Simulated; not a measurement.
The numbers below are computed, except where a source is named.
All-electron atom: the arsenic ion As12+ in [Ar] 3d3. Code: a radial shooting solver on a logarithmic mesh with Libxc functionals. Model: Dirac Kohn-Sham, PBE, spin-unpolarised, spherical densities, finite nucleus; open shells fill j = l - 1/2 first; Fermi nuclear charge, rms radius 4.0968 fm.

Normalised radial functions P(r) = r R(r) (large component), r in bohr:

```
   r/bohr * 2s1/2 (the largest magnitude, 2.3, reaches the edge; | marks zero)
  0.00463                             |     *
 0.005934                             |      *
 0.007604                             |        *
 0.009744                             |         *
  0.01249                             |           *
    0.016                             |            *
   0.0205                             |             *
  0.02628                             |            *
  0.03367                             |           *
   0.0428                             |        *
  0.05485                             |  *
  0.07029                        *    |
  0.09007                *            |
   0.1154       *                     |
   0.1479  *                          |
   0.1895  *                          |
   0.2429       *                     |
   0.3113              *              |
   0.3989                     *       |
   0.5111                          *  |
    0.655                            *|
   0.8327                             *
    1.067                             *
    1.367                             *
    1.752                             *
    2.245                             *
    2.877                             *
    3.687                             *
```

2s1/2: eigenvalue -1844.7 eV, 1 radial node at r = 0.0609 bohr, <r> = 0.202 bohr, 90 % of the charge inside 0.312 bohr.

Timing: the calculation behind this took 0.09 s of wall time on one thread (processor not recorded).
